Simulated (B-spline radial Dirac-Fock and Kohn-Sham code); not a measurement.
## X-ray scattering factor of In³⁺

System: In³⁺, 1s2 2s2 2p6 3s2 3p6 3d10 4s2 4p6 4d9 5p1 (an excited configuration).

Model: configuration-average Dirac-Fock orbitals. Program: a radial atomic solver. f₀ is the Fourier transform of the spherical electron density, S the Waller-Hartree incoherent function, and s = sin θ/λ. The electron scattering factor follows from the Mott-Bethe formula f_e = 0.023934 Å⁻¹·(Z − f₀)/s².

```csv
s (Å⁻¹),f₀,S,f_e (Å)
0,46.000,0.000,–
0.05,45.450,0.652,33.984
0.1,43.937,2.220,12.117
0.15,41.775,4.087,7.686
0.2,39.275,5.971,5.819
0.25,36.661,7.799,4.725
0.3,34.074,9.533,3.969
0.35,31.607,11.164,3.398
0.4,29.329,12.713,2.942
0.45,27.281,14.203,2.567
0.5,25.479,15.640,2.252
0.6,22.570,18.341,1.757
0.7,20.406,20.750,1.397
0.8,18.728,22.823,1.132
0.9,17.321,24.576,0.936
1,16.047,26.066,0.789
1.1,14.836,27.361,0.676
1.2,13.667,28.515,0.587
1.4,11.489,30.536,0.458
1.6,9.635,32.273,0.368
1.8,8.181,33.776,0.302
2,7.108,35.076,0.251
2.5,5.578,37.622,0.166
3,4.762,39.455,0.118
3.5,4.088,40.821,0.088
4,3.449,41.850,0.068
5,2.406,43.200,0.045
6,1.765,43.969,0.031
```

f₀ starts at the number of electrons, 46, and has fallen to half at s ≈ 0.59 Å⁻¹. The sum of ⟨r²⟩ over the electrons is 30.53 bohr². For an ion f_e diverges as s goes to zero, because of the net charge.

Values without a named source are computed, but for edge energies of neutral atoms, which are taken from tables.
